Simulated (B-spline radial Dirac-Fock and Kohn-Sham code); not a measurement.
# Satellites and hypersatellites of the K lines of Pa⁶⁵⁺

System: protactinium as Pa⁶⁵⁺, configuration 1s2 2s2 2p6 3s2 3p6 3d8.

Method: multi-electron Dirac-Fock with separately optimised hole states, Breit and Lamb-shift corrections added in first order. Computed with an atomic code on a B-spline grid. Each two-hole energy is an average over J within one jj subconfiguration, not an observable level; in light atoms, where LS coupling holds, the j-resolved values are not observed lines, and for a K spectator the Kα1 hypersatellite is nearly forbidden. Correlation energy is missing from these numbers.

Lines without a spectator: Kα2 (K-L2) 92381.4 eV, Kα1 (K-L3) 95994.5 eV, Kβ3 (K-M2) 108033.6 eV, Kβ1 (K-M3) 108929.5 eV. Shifts in eV with one spectator hole (a dash: not computed, or left out as unreliable):

```tsv
spectator hole	Kα2	Kα1	Kβ3	Kβ1
K (1s)	+1377.2	+1546.3	+1810.3	+1853.5
L2 (2p1/2)	+197.0	+284.3	–	+499.5
L3 (2p3/2)	+115.2	+140.2	+318.6	–
M2 (3p1/2)	–	+54.6	+98.1	+116.7
M3 (3p3/2)	+23.13	–	+73.4	+78.2
```
